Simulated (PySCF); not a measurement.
## How methods differ on the ionisation energy of Rn³⁺

Rn³⁺ [Xe] 4f14 5d10 6s2 6p3 [6p1/2^2 6p3/2^1, M_J = 3/2] → Rn⁴⁺ [Xe] 4f14 5d10 6s2 6p2 [6p1/2^2, M_J = 0], as a difference of total energies. Computed with PySCF 2.14 in x2c-TZVPPall-2c (11s11p9d3f, 110 functions), with the two-component X2C-1e Hamiltonian. Correlated levels: [Kr] 4d10 4f14 frozen; the 24 highest virtual spinors dropped. "Screened" scales the spin-orbit matrix elements by Boettger's factors to mimic the two-electron term; Breit and QED terms are absent.

```tsv
method	ionisation energy (eV)
GHF (spin-free)	40.288
GMP2 (spin-free)	40.828
GHF (screened spin-orbit)	37.466
GMP2 (screened spin-orbit)	38.016
```

Q: How much does correlation contribute at GMP2 (screened spin-orbit)?

A: 38.016 − (37.466) = 0.550 eV, measured against GHF (screened spin-orbit).

The spin-free rows relax to the high-spin LS determinant and lack the spin-orbit shift.

Errors of the correlated levels include the incompleteness of this basis and the frozen core.

The labels give the starting determinants; with spin-orbit coupling the two ends relaxed to ⟨J²⟩ = 3.76, ⟨L²⟩ = 1.71, ⟨S²⟩ = 2.40 and ⟨J²⟩ = 0.00, ⟨L²⟩ = 1.53, ⟨S²⟩ = 1.53.

For comparison: 36.9 ± 1.7 eV (theoretical estimate listed by NIST; NIST Atomic Spectra Database, ionization energies).
